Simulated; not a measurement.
**Abstraction of F: SiH(CH3)F2 + C2H2I → SiH(CH3)F + C2H2FI**

Species: SiH(CH3)F2, singlet; C2H2I `[H]/[C]=C\I`, doublet; SiH(CH3)F, doublet; C2H2FI `F/C=C/I`, singlet. A radical takes F: the energy is the difference in strength between the Si–F bond broken and the C–F bond made.

Shapes, held fixed at every level: PBE0-D4/def2-TZVP. Programs: an electronic-structure code. The zero-point and thermal change to 298 K, harmonic and unscaled (PBE0-D4/def2-TZVP), is +5.0 kJ/mol.

```
                level           kind  ΔH(298 K) (kJ/mol) core time (sum over the molecules)
          HF/def2-SVP   Hartree–Fock              +189.9                                  –
        HF/def2-TZVPP   Hartree–Fock              +212.2                                  –
     SPW92/def2-TZVPP            LDA              +144.1                              8.4 s
 r2SCAN-D4/def2-TZVPP       meta-GGA              +180.9                               32 s
  B3LYP-D4/def2-TZVPP  global hybrid              +177.3                               22 s
  BHLYP-D4/def2-TZVPP  global hybrid              +188.6                               21 s
r2SCAN0-D4/def2-TZVPP  global hybrid              +183.6                               32 s
    B2PLYP/def2-TZVPP  double hybrid              +180.9                               31 s
```

B2PLYP/def2-TZVPP gives ΔH(298 K) = +180.9 kJ/mol; the levels span +144.1 to +212.2. The median of the levels is +182.2. No measured value is set beside it here. Spin contamination: C2H2I (⟨S²⟩ up to 0.98). Open shells run unrestricted. For atoms past krypton def2 sets carry core potentials with scalar relativity. Outer-core shells of I are correlated, in sets that cover them unevenly. Core time is wall time times threads, on shared x86 and Arm servers, and rough.

Time and hardware: 36 timed runs behind this (inputs of 5 to 8 atoms) took 1 s to 2.1 min of wall time each (median 3.9 s), on 2 threads of AMD EPYC 7R13 (where recorded), plus one NVIDIA H100 GPU for one of the runs. For example: BHLYP-D4/def2-TZVPP single point (4 runs), 2 to 3.5 s each on 2 threads; PBE0-D4/def2-TZVP vibrational analysis (4 runs), 40 s to 2.1 min each on 2 threads. This isn't a like-for-like benchmark. Some hosts and some GPUs were shared with other jobs. The program was a development build.
